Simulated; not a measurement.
Isolated molecules relaxed with PBE0-D4/def2-TZVP; ΔE leaves out vibrations. CCSD(T)/CBS is the MP2 limit (def2-TZVPP, def2-QZVPP) plus CCSD(T) − MP2 in def2-TZVPP, frozen cores. DFT in def2-TZVPP. B3LYP here is the variant with VWN-RPA as its local correlation; programs differ in this. For Se outer-core shells are correlated without core-valence functions, which leaves a few kJ/mol of doubt a bond. Scalar relativity is left out up to krypton. One conformer a species, not always the lowest.

Consider the formal exchange of groups at the Se–Si bond: `[SeH][SiH2][SeH]` + `CC(O)O` → `CC(O)[SeH]` + `O[SiH2][SeH]`.

```
             level  ΔE (kcal/mol)  difference from CCSD(T)/CBS
            PBE-D4           -1.9                          2.7
         r2SCAN-D4           -2.9                          1.7
           PBE0-D4           -1.5                          3.1
          B3LYP-D4           -4.1                          0.5
           ωB97X-V           -3.1                          1.5
           ωB97M-V           -3.8                          0.8
            B2PLYP           -4.7                         -0.1
               PBE           -1.7                          2.9
            r2SCAN           -2.9                          1.7
              PBE0           -1.4                          3.2
             B3LYP           -3.9                          0.7
     HF/def2-TZVPP           -3.0                          1.6
    MP2/def2-TZVPP           -5.8                         -1.2
SCS-MP2/def2-TZVPP           -5.9                         -1.3
   CCSD/def2-TZVPP           -4.6                          0.0
CCSD(T)/def2-TZVPP           -4.7                         -0.1
     HF/def2-QZVPP           -3.5                          1.1
    MP2/def2-QZVPP           -6.0                         -1.4
SCS-MP2/def2-QZVPP           -6.1                         -1.5
      HF/CBS(def2)           -3.6                          1.0
     MP2/CBS(def2)           -5.8                         -1.2
    CCSD/CBS(def2)           -4.6                          0.0
       CCSD(T)/CBS           -4.6                            0
```

Largest T1 diagnostic among the species: 0.010.

In def2-TZVPP, CCSD(T) changes the Hartree–Fock value by −1.7 kcal/mol (the triples alone add −0.1 kcal/mol) and MP2 changes it by −2.8 kcal/mol.

CCSD(T)/CBS has its own doubt, a few kJ/mol and more with outer-core shells, so smaller differences from it don't rank the levels.

Wall-clock times of runs on species here (7 to 10 atoms): PBE-D4/def2-TZVPP single point (4 runs), 1.4 to 2.8 s each; B3LYP-D4/def2-TZVPP single point (4 runs), 3 to 4.2 s each; wB97X-V/def2-TZVPP single point (4 runs), 5.5 to 9 s each; wB97M-V/def2-TZVPP single point (4 runs), 8 to 12 s each; PBE0-D4/def2-TZVP relaxation (4 runs), 13 to 23 s each; PBE0-D4/def2-TZVP vibrational analysis (3 runs), 67 s to 2 min each. They ran on 2 to 4 threads of Arm Neoverse V1 or Arm Neoverse V2. The hosts were shared, so the times are rough. The program was a development build.
